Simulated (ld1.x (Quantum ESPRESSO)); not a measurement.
Configuration tests for technetium (PAW)

Tc (Z = 43), PAW, made with ld1.x (Quantum ESPRESSO) 7.5 (PBE, fully relativistic). Core [Ar] 3d10, reference 4s2 4p6 4d5 5s2 5p0. Waves: 4s (bound): rcut 1.35, rcutus 1.55 bohr; 5s (bound): rcut 1.35, rcutus 1.55 bohr; 4p (bound): rcut 1.60, rcutus 1.85 bohr; 5p (bound, empty): rcut 1.60, rcutus 1.85 bohr; 4d (bound): rcut 1.04, rcutus 1.10 bohr; 4d channel at -0.15 Ry: rcut 1.04, rcutus 1.10 bohr. Local part: all-electron potential smoothed inside 1.15 bohr (lloc = -1). Core correction: Bessel-smoothed model core inside 1.15 bohr. Augmentation charge: BESSEL, radius 1.05 bohr.

Open shells are filled in proportion to 2j + 1 (rel_dist='average').

Energies are relative to the spin-unpolarised reference configuration 4s2 4p6 4d5 5s2 5p0; without spin polarisation the order of configurations can differ from experiment. Not all tests gave a result: test run stopped at test 6 of 7 (negative rho).

| valence configuration | charge | ΔE all-electron (eV) | error AE − PS (meV) |
| --- | --- | --- | --- |
| 4s2 4p6 4d5 5s1 5p0 | +1 | 8.154 | -0.1 |
| 4s2 4p6 4d5 5s0 5p0 | +2 | 23.005 | +0.1 |
| 4s2 4p6 4d4 5s0 5p0 | +3 | 51.708 | +2.4 |
| 4s2 4p6 4d5.5 5s1.5 5p0 | 0 | -0.634 | 0.0 |
| 4s1 4p6 4d5 5s2 5p0 | +1 | 79.929 | +26 |

The ghost test of this file was not conclusive.

Cost: the calculation behind this took 2.6 s (wall time) on one thread (processor not recorded).
